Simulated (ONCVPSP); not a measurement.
## Hardness and transferability of assorted potentials

Generated with ld1.x 7.5 (TM, RRKJ, ultrasoft, PAW), atompaw 4.2 or ONCVPSP 4.0.1. The cutoff is in Ry: for ld1.x and atompaw files where the sum of valence levels is converged to 10 mRy in a Bessel basis, for ONCV files where the hardest occupied wave has 1 mHa per electron of residual kinetic energy. The error is the largest all-electron minus pseudo excitation energy over each file’s own test configurations (ionisations up to +4, promotions, holes and added fractions of an electron), all of which were solved. The labels leave out finer settings (local radius, basis sizes, second energies), which also bear on the numbers. Spin-polarised tests are not counted. The rows are a selection from randomly drawn settings: files with unsolved tests, undetermined cutoffs or missed reference levels are left out.

A true bound ghost makes a file unfit for plane-wave use even where its test errors are small: the radial tests pick states by their node count and pass the ghost by.

```csv
element,potential,cutoff (Ry),largest error (meV),bound ghosts
He,"ONCV, PBE, scalar-relativistic, rc 0.45 (s), local smoothed, core correction no, reference 1s2, qcut 15.4, projectors 2",184,-0.7,none
Ru,"ONCV, PBE, scalar-relativistic, rc 1.65/1.50/1.70/1.50 (spdf), local smoothed, core correction no, reference 4s2 4p6 4d7 5s1, qcut 8/8.1/9.2/7.6, projectors 2/2/2/2",53,-3.0,none
Ce,"ONCV, PBE, fully relativistic, rc 2.45/2.00/4.00 (spd), local smoothed, core correction no, reference 5s2 5p6 5d2 6s1, qcut 5.7/4.1/4.7, projectors 3/2/2",27,-8.3,none
Yb,"ONCV, PBE, scalar-relativistic, rc 1.70/1.70/3.35 (spd), local smoothed, core correction yes, reference 5s2 5p6 5d1 6s1.75, qcut 6.1/7.1/5.3, projectors 2/2/3",44,-550,d
W,"ONCV, PBEsol, scalar-relativistic, rc 1.45/1.20/2.50 (spd), local smoothed, core correction yes, reference 5s2 5p6 5d4 6s2, qcut 8.5/6.1/6.3, projectors 2/2/2",197,-12,d
```

(1) Fill in the row for Am: ONCV, PBE, scalar-relativistic, rc 2.05/2.50/2.20 (spd), local smoothed, core correction no, reference 6s2 6p6 7s0.5, qcut 6.7/6.1/5.1, projectors 2/2/3.

(2) Fill in the row for Be: ONCV, BLYP, scalar-relativistic, rc 1.00/1.00 (sp), local smoothed, core correction no, reference 1s2 2s2, qcut 11.7/8.7, projectors 2/2.

(3) Fill in the row for K: ONCV, PBEsol, scalar-relativistic, rc 4.00/1.30/4.00 (spd), local smoothed, core correction yes, reference 3p6 4s1, qcut 1.6/6.7/2.3, projectors 3/2/3.

## Answers

(1) cutoff 29 Ry, largest error -30 meV, bound ghosts: none.

(2) cutoff 110 Ry, largest error +4.7 meV, bound ghosts: none.

(3) cutoff 23 Ry, largest error -82 meV, bound ghosts: none.

Timing: 8 timed runs behind this took 0.99 to 9.2 s of wall time each (median 5.9 s), on one thread (processor not recorded).
